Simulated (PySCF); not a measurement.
Run record: geometry optimisation, `[SiH3][Si@H]1C[SiH2][Se]1`.

Computed with PBE0-D3(BJ)/def2-SVP geometry optimisation, gas phase (PySCF 2.14.0). Start geometry: GFN2-xTB. The command runs a driver script over a list of jobs; the input below is this job's line of settings and its coordinates in Å.

Command:
```bash
OMP_NUM_THREADS=1 python probes_run.py task.json out
```

Input:
```
{"job": {"xc": "PBE0", "basis": "def2-SVP", "d3": "d3bj", "grid": 1, "shake": 0.01, "kind": "geom"}, "charge": 0, "multiplicity": 1}
Si    -2.379220     0.051520    -0.697970
Si    -0.347590     0.857670     0.032980
C      0.758980    -0.353760     1.015340
Si     2.292790    -0.457990    -0.186560
Se     1.261750     0.935210    -1.710440
H     -2.692880     0.419390    -2.096030
H     -2.480290    -1.381370    -0.555950
H     -3.422590     0.669450     0.141630
H     -0.266620     2.192940     0.685300
H      1.057770     0.025330     2.014110
H      0.301510    -1.322420     1.198920
H      2.456040    -1.784380    -0.753110
H      3.466170     0.131520     0.317700
```

Output:
```
step   0  E = -3311.70801684  max force = 0.061004
step   1  E = -3311.72039085  max force = 0.007643
step   2  E = -3311.72102562  max force = 0.002693
step   3  E = -3311.72119817  max force = 0.001072
step   4  E = -3311.72130333  max force = 0.001669
step   5  E = -3311.72148370  max force = 0.002577
step   6  E = -3311.72160496  max force = 0.002128
step   7  E = -3311.72171278  max force = 0.002358
step   8  E = -3311.72186448  max force = 0.001439
step   9  E = -3311.72207526  max force = 0.002055
step  10  E = -3311.72213727  max force = 0.001471
step  11  E = -3311.72218127  max force = 0.000987
step  12  E = -3311.72219039  max force = 0.000756
step  13  E = -3311.72221836  max force = 0.000636
step  14  E = -3311.72224286  max force = 0.000471
step  15  E = -3311.72225426  max force = 0.000328
optimisation converged
```

Energies in Eh; «max force» is the largest Cartesian gradient component in Eh/bohr.

Q: How much energy does the optimisation release, in kcal/mol?

A: E(step 0) − E(last step) = 0.014237 Eh, which is 8.9 kcal/mol.

Main results: final energy -3311.72225 Eh after 15 steps; dipole 2.05 D.

Q: Give the final coordinates.

A: 0.407 Å rms from the input after alignment:
```
atom  x, y, z in Å
Si1   -2.2367    0.1870   -0.8484
Si2   -0.2067    0.9477    0.0340
C3     0.6849   -0.3057    1.1486
Si4    2.0782   -0.6544   -0.0838
Se5    1.4024    0.9155   -1.6238
H6    -2.6838    1.1000   -1.9447
H7    -2.0198   -1.1824   -1.4091
H8    -3.3085    0.1212    0.1951
H9    -0.3446    2.3045    0.6494
H10    1.0521    0.1584    2.0771
H11    0.0845   -1.1901    1.4100
H12    2.0497   -2.0417   -0.6358
H13    3.4509   -0.3778    0.4363
```

The run took 2.5 min on an Arm Neoverse V2 with one thread, shared host with 96 logical CPUs at a one-minute load of 35, and the process peaked at 0.62 GiB of memory.
Labels such as C1 count atoms from 1, the log's own numbers from 0.
